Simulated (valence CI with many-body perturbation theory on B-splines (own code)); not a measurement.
Rf: calculated level list

Method: relativistic CI+MBPT: four valence electrons over a frozen Dirac-Fock core [Rn] 5f14, radial functions for each j: 7 s, 7 p, 8 d, 6 f, 4 g, 1 h, with the one-electron correlation potential Σ1, the two-electron term Σ2, the three-electron term Σ3, Breit, model QED; selected CI, second order for the rest, scaled by the run's own slope (own B-spline code, finite nucleus).

With an open or low-lying d shell, typical errors are a few hundred cm⁻¹, and configurations can be misplaced against each other by 1,000 to 3,000. Among the levels kept, up to 310 cm⁻¹ of a level comes from second order outside the variational space, and about a tenth of that is noise between levels of different J, which matters for small intervals.

Levels 1 to 34 of 34, with energies above the lowest level, 6d2 7s2 3F_2. "Leading %" is the weight of the configuration and term that name the level; weights of strongly mixed levels are sums over their largest components and can fall short, so below about 35 % the name and the second component can differ from the true leading terms, or belong to a minority configuration.

```csv
No.,Configuration,Term,J,E (cm⁻¹),Leading %,g,Second component
1,6d2 7s2,3F,2,0.0,76,0.727,13 % 6d2 7s2 1D
2,6d 7s2 7p,3F°,2,3364,55,0.784,22 % 6d 7s2 7p 1D°
3,6d2 7s2,3F,3,4717,90,1.084,
4,6d2 7s2,3P,0,4935,69,,10 % 6d2 7s2 1S
5,6d2 7s2,3P,2,7259,36,1.180,35 % 6d2 7s2 1D
6,6d2 7s2,3F,4,8197,73,1.202,17 % 6d2 7s2 1G
7,6d2 7s2,3P,1,8252,81,1.501,10 % 6d3 7s 3P
8,6d 7s2 7p,3D°,1,9046,60,0.680,12 % 6d 7s2 7p 1P°
9,6d 7s2 7p,3P°,2,11851,28,1.166,25 % 6d 7s2 7p 1D°
10,6d 7s2 7p,3F°,3,12007,64,1.107,11 % 6d2 7s 7p 3F°
11,6d2 7s2,3P,2,13242,43,1.260,36 % 6d2 7s2 1D
12,6d2 7s2,1G,4,13670,70,1.048,17 % 6d2 7s2 3F
13,6d 7s2 7p,3D°,2,15305,54,1.046,11 % 6d 7s2 7p 1D°
14,6d 7s2 7p,3P°,1,17507,58,1.268,14 % 6d 7s2 7p 3D°
15,6d 7s2 7p,3P°,0,17899,80,,9 % 6d2 7s 7p 3P°
16,6d 7s2 7p,3D°,3,18762,44,1.191,26 % 6d 7s2 7p 1F°
17,6d2 7s2,1S,0,19480,36,,20 % 7s2 7p2 3P
18,6d2 7s 7p,5G°,2,19824,75,0.447,7 % 6d2 7s 7p 3F°
19,6d3 7s,5F,1,20045,76,0.087,11 % 6d3 7s 3D
20,6d 7s2 7p,3F°,4,21189,72,1.249,14 % 6d2 7s 7p 3F°
21,6d3 7s,5F,2,21508,78,1.027,9 % 6d3 7s 3D
22,6d 7s2 7p,3P°,2,22094,42,1.294,24 % 6d 7s2 7p 1D°
23,6d2 7s 7p,5G°,3,22710,75,0.955,7 % 6d 7s2 7p 3F°
24,6d3 7s,5F,3,23755,88,1.248,
25,6d 7s2 7p,1F°,3,24979,51,1.118,23 % 6d 7s2 7p 3D°
26,6d3 7s,5F,4,25907,86,1.325,7 % 6d3 7s 3G
27,6d2 7s 7p,5F°,1,26375,70,0.193,9 % 6d2 7s 7p 3D°
28,7s2 7p2,3P,0,26411,40,,31 % 6d2 7s2 1S
29,6d2 7s 7p,5G°,4,26695,74,1.170,10 % 6d2 7s 7p 5F°
30,6d 7s2 7p,1P°,1,27671,61,1.024,9 % 6d 7s2 7p 3P°
31,6d3 7s,5P,2,27680,43,1.533,10 % 6d3 7s 3P
32,6d3 7s,5F,5,27713,75,1.352,18 % 6d3 7s 3G
33,6d2 7s 7p,5F°,2,27722,62,1.077,9 % 6d2 7s 7p 5D°
34,6d3 7s,5P,1,27968,49,1.854,9 % 6d3 7s 3P
```

Names give the largest LS component (configuration and term), which can be under half, so a name can repeat, a term be missing and a line seem to break the LS rules; names also repeat where a configuration has a term twice.

The ionisation energy to 6d 7s2 2D_3/2 of the next ion comes out as 6.1843 eV (NIST: 6.02 ± 0.04 eV (theoretical), further off than twice its uncertainty). All 34 levels together are meant to be complete up to 28852 cm⁻¹.

Run time: the calculation behind this needed 2.9 min of wall time on one thread of Arm Neoverse V2. The host was shared with other jobs, which can slow a run.
